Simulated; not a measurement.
Reactions of C2H10SiSn (`[CH3][SnH]([CH3])[SiH3]`).

Isolated molecules relaxed with PBE0-D4/def2-TZVP; ΔE leaves out vibrations. CCSD(T)/CBS adds triple-zeta CCSD(T) − MP2 to the extrapolated MP2 energy (def2 sets, frozen cores). DFT in def2-TZVPP. def2 core potentials past Kr. For Ge, Sb, Sn, Zr outer-core shells are correlated without core-valence functions, which leaves a few kJ/mol of doubt a bond. Scalar relativity is left out up to krypton. Each species was taken in one conformer, which may not be the lowest.

```
                                                                                                   reaction  CCSD(T)/CBS(def2) (kJ/mol)
                               `[CH3][SnH]([CH3])[SiH3]` + `CO[SiH2]P` → `[CH3][SnH2][SiH3]` + `CCO[SiH2]P`                          17
                                 `[CH3][SnH]([CH3])[SiH3]` + `C1=NCCO1` → `[CH3][SnH2][SiH3]` + `CC1=NCCO1`                           0
                  `[CH3][SnH]([CH3])[SiH3]` + `[OH][SbH][OH]` → `[CH3][SnH]([CH3])[OH]` + `[OH][SbH][SiH3]`                          -1
                    `[CH3][SnH]([CH3])[SiH3]` + `[NH2][Ge][OH]` → `[CH3][SnH2][CH3]` + `[NH2][Ge][O][SiH3]`                         -76
`[CH3][SnH]([CH3])[SiH3]` + `[NH2][Zr]([Cl])([Cl])[Cl]` → `C[NH][Zr]([Cl])([Cl])[Cl]` + `[CH3][SnH2][SiH3]`                           ?
          `[CH3][SnH]([CH3])[SiH3]` + `BC(F)[SiH2][SiH3]` → `[BH2][SnH]([CH3])[SiH3]` + `CC(F)[SiH2][SiH3]`                           ?
          `[CH3][SnH]([CH3])[SiH3]` + `[BH2][SnH2][SiH3]` → `[BH2][SnH]([CH3])[SiH3]` + `[CH3][SnH2][SiH3]`                           3
                     `[CH3][SnH]([CH3])[SiH3]` + `OB(O)O[SiH3]` → `OB(O[SiH3])O[SiH3]` + `[CH3][SnH2][CH3]`                         -46
                                     `[CH3][SnH]([CH3])[SiH3]` + `OBCO` → `OCBO[SiH3]` + `[CH3][SnH2][CH3]`                           ?
                  `[CH3][SnH]([CH3])[SiH3]` + `CO[SiH](C)S` → `[CH3][SnH]([CH3])[CH3]` + `CO[SiH]([SiH3])S`                          49
```

Q: Fill in the missing values. (An estimate is asked.)

A: The calculation gave: `[CH3][SnH]([CH3])[SiH3]` + `[NH2][Zr]([Cl])([Cl])[Cl]` → `C[NH][Zr]([Cl])([Cl])[Cl]` + `[CH3][SnH2][SiH3]`: +60.6 kJ/mol; `[CH3][SnH]([CH3])[SiH3]` + `BC(F)[SiH2][SiH3]` → `[BH2][SnH]([CH3])[SiH3]` + `CC(F)[SiH2][SiH3]`: +40.0 kJ/mol; `[CH3][SnH]([CH3])[SiH3]` + `OBCO` → `OCBO[SiH3]` + `[CH3][SnH2][CH3]`: -45.0 kJ/mol.

Largest T1 diagnostic: 0.015, for `[NH2][Zr]([Cl])([Cl])[Cl]`.

Wall times of runs on species here (6 to 14 atoms): PBE0-D4/def2-TZVPP single point (25 runs), 1.1 to 17 s each on 2 to 4 threads, plus one NVIDIA H100 GPU for 4 of the runs; PBE0-D4/def2-TZVP relaxation (25 runs), 6.5 s to 4.1 min each on 2 to 4 threads, plus one NVIDIA H100 GPU for 4 of the runs; CCSD(T)/def2-TZVPP single point (25 runs), 3.9 s to 12 min each on 2 to 4 threads, plus one NVIDIA H100 GPU for 4 of the runs; PBE0-D4/def2-TZVP vibrational analysis (16 runs), 29 s to 10 min each on 2 to 4 threads, plus one NVIDIA H100 GPU for one of the runs. They ran on various AMD EPYC, Arm Neoverse and Intel Xeon processors (where recorded). Some hosts and some GPUs were shared, and the program was a development build.
